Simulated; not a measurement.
Reactions of `B[Si](C)(F)Cl`.

Isolated molecules relaxed with PBE0-D4/def2-TZVP; ΔE leaves out vibrations. CCSD(T)/CBS adds triple-zeta CCSD(T) − MP2 to the extrapolated MP2 energy (def2 sets, frozen cores). This one scheme is used for every species, atoms too. DFT in def2-TZVPP. B3LYP here is the variant with VWN-RPA as its local correlation; programs differ in this. No spin–orbit coupling; open shells (•) take unrestricted orbitals. Spin–orbit coupling would lower the free atoms: a little for B, C, Cl, F, Si. Bonds to Br are less sure, by a few kJ/mol each and by 10 to 20 or more in all where they break to atoms, as the def2 sets lack core-valence functions. Scalar relativity is left out up to krypton. Each species was taken in one conformer, which may not be the lowest.

| reaction | CCSD(T)/CBS(def2) (kJ/mol) |
| --- | --- |
| `B[Si](C)(F)Cl` + H₂ → `C[SiH](F)Cl` + BH₃ | -39 |
| `B[Si](C)(F)Cl` + `[OH][AlH2]` → `C[Si](F)(Cl)[O][AlH2]` + BH₃ | -165 |
| `B[Si](C)(F)Cl` + `O[SiH3]` → `B[Si](F)(Cl)O[SiH3]` + CH₄ | -131 |
| `B[Si](C)(F)Cl` + `C#C[SiH2]O` → `BO[SiH2]C#C` + `C[SiH](F)Cl` | -162 |
| `B[Si](C)(F)Cl` + HBr → `C[Si](F)(Cl)Br` + BH₃ | ? |
| `B[Si](C)(F)Cl` → `FB(Cl)C[SiH3]` | ? |
| `B[Si](C)(F)Cl` + SiH₄ → `B[Si](C)(F)[SiH3]` + HCl | ? |
| `B[Si](C)(F)Cl` → `BC[SiH](F)Cl` | -41 |
| `B[Si](C)(F)Cl` + `CCC` → `BC(C)C` + `C[SiH](F)Cl` | -19 |
| `B[Si](C)(F)Cl` → B• + C• + Cl• + F• + 5 H• + Si• | 3643 |

(1) Fill in the missing values. (Best estimate.)

Largest T1 diagnostic: 0.014, for B•.

Results:

(1) Computed: `B[Si](C)(F)Cl` + HBr → `C[Si](F)(Cl)Br` + BH₃: -118.9 kJ/mol; `B[Si](C)(F)Cl` → `FB(Cl)C[SiH3]`: -36.9 kJ/mol; `B[Si](C)(F)Cl` + SiH₄ → `B[Si](C)(F)[SiH3]` + HCl: +117.3 kJ/mol.

Wall-clock times of runs on species here (2 to 13 atoms): PBE0-D4/def2-TZVPP single point (20 runs), 0.05 to 6 s each; PBE0-D4/def2-TZVP relaxation (20 runs), 0.15 s to 4.5 min each; PBE0-D4/def2-TZVP vibrational analysis (15 runs), 0.15 s to 5.3 min each; CCSD(T)/def2-TZVPP single point (20 runs), 0.1 s to 7 min each. They ran on 2 to 4 threads of various AMD EPYC, Arm Neoverse and Intel Xeon processors (where recorded). Some hosts were shared, so the times are rough. The program was a development build.
